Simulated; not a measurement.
Q: Cf+, configuration [Rn] 5f10 7s1. All-electron calculation, Dirac Kohn-Sham, OLYP, spin-unpolarised, spherical densities, point nucleus; open shells fill j = l - 1/2 first. Program: a radial shooting solver on a logarithmic mesh with Libxc functionals. Some entries of the table are withheld. Estimate them.

orbital,occ.,eigenvalue (hartree),r(max) (bohr)
1s1/2,2,(1),0.007183
2s1/2,2,(2),0.04389
2p1/2,2,-920.4145,0.03074
2p3/2,4,-726.6773,0.04050
3s1/2,2,-245.5601,0.1244
3p1/2,2,-230.7954,0.1147
3p3/2,4,-185.3954,0.1340
3d3/2,4,-162.8306,0.1024
3d5/2,6,-153.9793,0.1074
4s1/2,2,-64.96282,0.2760
4p1/2,2,-58.20896,0.2715
4p3/2,4,-45.98659,0.3081
4d3/2,4,-35.49159,0.2948
4d5/2,6,-33.29931,0.3049
4f5/2,6,-19.45779,0.2553
4f7/2,8,-18.85620,0.2597
5s1/2,2,-14.95936,0.5638
5p1/2,2,-12.21788,0.5766
5p3/2,4,-9.10738,0.6502
5d3/2,4,-5.14041,(3)
5d5/2,6,-4.67891,(4)
6s1/2,2,-2.30082,1.188
6p1/2,2,-1.49795,1.292
6p3/2,4,-1.01904,1.507
5f5/2,6,-0.41726,0.8630
5f7/2,4,-0.35744,0.8814
7s1/2,1,-0.32901,3.128
6d3/2,0,-0.23852,2.144
6d5/2,0,-0.21656,2.297
7p1/2,0,-0.20984,3.961
7p3/2,0,-0.17777,4.789

A: 
(1) 1s1/2 eigenvalue (hartree): -4977.605
(2) 2s1/2 eigenvalue (hartree): -953.1192
(3) 5d3/2 r(max) (bohr): 0.6911
(4) 5d5/2 r(max) (bohr): 0.7144

Time and hardware: the calculation behind this needed 0.34 s (wall time) on one thread (processor not recorded).
